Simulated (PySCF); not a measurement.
**Distorted geometries of [Lu(MeCN)]3+**

[Lu(MeCN)]3+ (singlet in the valence; each metal's 4f electrons, 14 of them, lie in its core potential, out of spins and levels). PySCF 2.14.0, RKS PBE, Lu lcecp-1-SVP with ECP60, N def2-SVP, C def2-SVP, H def2-SVP; non-relativistic Hamiltonian with scalar-relativistic core potentials where named; density fitting; no spin-orbit coupling. Relaxed geometry:

```xyz
7

Lu    0.0000    0.0000   -0.4046
N     0.0000    0.0000    1.6638
C    -0.0001    0.0000    2.8700
C    -0.0001    0.0000    4.2649
H    -1.0579    0.0000    4.6639
H     0.5288   -0.9161    4.6640
H     0.5288    0.9161    4.6640
```

Q: Order these distorted geometries by energy above the relaxed one, lowest first.
A.
```xyz
7

Lu    0.1687    0.0361   -0.3957
N    -0.0065    0.0618    1.6915
C    -0.0032   -0.1003    2.9565
C    -0.0474   -0.0171    4.3217
H    -1.1740    0.0148    4.4745
H     0.5071   -0.8941    4.6834
H     0.5551    0.8988    4.6542
```
B.
```xyz
7

Lu   -0.0055   -0.0204   -0.3555
N     0.0540   -0.0929    1.6451
C     0.0071    0.1100    2.8240
C    -0.0795   -0.1169    4.1762
H    -1.0770    0.1043    4.7983
H     0.5391   -0.8742    4.6171
H     0.5614    0.8901    4.6809
```
C.
```xyz
7

Lu    0.0391    0.0586   -0.3867
N    -0.0094    0.0278    1.7399
C    -0.1372   -0.0847    2.8007
C     0.0263   -0.0028    4.3355
H    -1.0137    0.0560    4.6453
H     0.4969   -0.9705    4.6018
H     0.5976    0.9155    4.6495
```

A: A (0.48 eV), B (0.85 eV), C (1.59 eV).

Q: Which forces (eV/Å) act in the one that lies 1.59 eV up?

A: 
```
Lu    0.04   0.05   0.30
N     1.33   1.25 -18.98
C    -0.08  -0.40  21.05
C    -0.47  -0.47  -3.55
H    -0.94  -0.06   1.02
H     0.11  -0.21   0.49
H     0.01  -0.16  -0.33
```
Forces carry noise of the integration grid, about 0.01 to 0.03 eV/Å.

An lcecp potential fixes the number of 4f electrons, so in runs with it no electron can move into or out of that shell.

Time and hardware: 5 timed runs behind this (inputs of 7 atoms) needed 5.8 to 83 s of wall time each (median 6.4 s), on 2 threads of Intel Xeon Platinum 8259CL (Skylake/Cascade Lake). The hosts were shared with other jobs, which can slow a run.
